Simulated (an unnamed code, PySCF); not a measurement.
Stretching the Al1–H2 bond in AlH5O (SMILES O.[AlH3]) (multiplicity 1 held, fragments rigid). Energies count from the point at 1.590 Å.
Geometry at that point (charge 0, multiplicity 1):
```tsv
atom	x (Å)	y (Å)	z (Å)
Al	-0.6979	0.3557	-0.1088
H	-0.9357	0.8594	1.3803
H	-0.1970	1.4363	-1.1709
H	-1.5082	-0.8913	-0.6710
O	1.0645	-0.6119	0.2251
H	1.7612	-0.0706	0.6184
H	1.4368	-1.0625	-0.5438
```

Unrestricted levels (U-) break spin symmetry where that is lower. Active spaces are followed from a long bond inwards. Left out are points that failed, MP2 points in a non-variational dive below the minimum, coupled-cluster points behind a sign of a changed root (a jump of the amplitudes, or a one-step jump against full CI or MRCI), small-basis points behind a change of solution, and semi-empirical points at long bonds. Levels need not reach the same state.

Correlated levels freeze the cores. Rows in 6-31G* carry no dispersion term and start afresh at each structure (6-31G* with six Cartesian d functions).

Codes used: unnamed code; PySCF for 6-31G* rows.

Energies in kJ/mol.

```
R (Å)  R-B3LYP/6-31G*  U-B3LYP/cc-pV(T+d)Z  U-MP2/cc-pV(T+d)Z  CASSCF(2,2)/cc-pV(T+d)Z  FIC-MRCISD+Q on CASSCF(2,2)/cc-pV(T+d)Z
-----  --------------  -------------------  -----------------  -----------------------  ---------------------------------------
1.272             106                   98                101                      109                                      101
1.431              22                   19                 19                       24                                       20
1.590               0                    0                  0                        0                                        0
1.749              11                   13                 14                        8                                       13
1.908              40                   42                 45                       33                                       42
2.146              97                   98                105                       83                                       98
2.385             156                  157                170                      136                                      157
2.782             248                  246                288                      213                                      244
3.180             322                  310                336                      269                                      306
3.657             391                  348                357                      309                                      350
4.292             452                  369                365                      329                                      373
5.087        left out                  377                367                      335                                      380
```

Doubts at one or more of the structures used: a restricted determinant that unrestricted orbitals would lower (R-B3LYP/6-31G*); a spin-contaminated determinant (U-B3LYP/cc-pV(T+d)Z, U-MP2/cc-pV(T+d)Z).
